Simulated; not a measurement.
Ds, configuration [Rn] 5f14 6d9 7s1 (a chosen configuration; the ground configuration is not known). All-electron calculation, Dirac Kohn-Sham, LDA (Slater exchange, Perdew-Wang correlation), spin-unpolarised, spherical densities, finite nucleus; open shells fill j = l - 1/2 first; Fermi nuclear charge, rms radius 6.05 fm (estimated from 0.836 A^(1/3) + 0.57 fm). Program: a radial shooting solver on a logarithmic mesh with Libxc functionals.

Normalised radial functions P(r) = r R(r) (large component), r in bohr:

r            6p1/2
0.0008552   0.0348
0.001168    0.0440
0.001596    0.0559
0.00218     0.0712
0.002979    0.0911
0.004102    0.1175
0.005604    0.1495
0.007656    0.1868
0.01046     0.2243
0.01429     0.2499
0.01952     0.2413
0.02667     0.1686
0.03644     0.0117
0.04978    -0.1987
0.068      -0.3384
0.0929     -0.2275
0.1269      0.1600
0.1748      0.4658
0.2388      0.1772
0.3262     -0.4901
0.4457     -0.5734
0.6088      0.2681
0.8318      1.0820
1.136       1.0770
1.552       0.5721
2.121       0.1747
2.897       0.0291
3.958       0.0023
5.407       0.0001
7.387       0.0000

6p1/2: eigenvalue -82.141 eV, 4 radial nodes at r = 0.0371, 0.113, 0.260, 0.561 bohr, <r> = 1.05 bohr, 90 % of the charge inside 1.50 bohr.

Cost: the run behind this took 0.19 s of wall time on one thread of Arm Neoverse V2. The host was shared with other jobs.
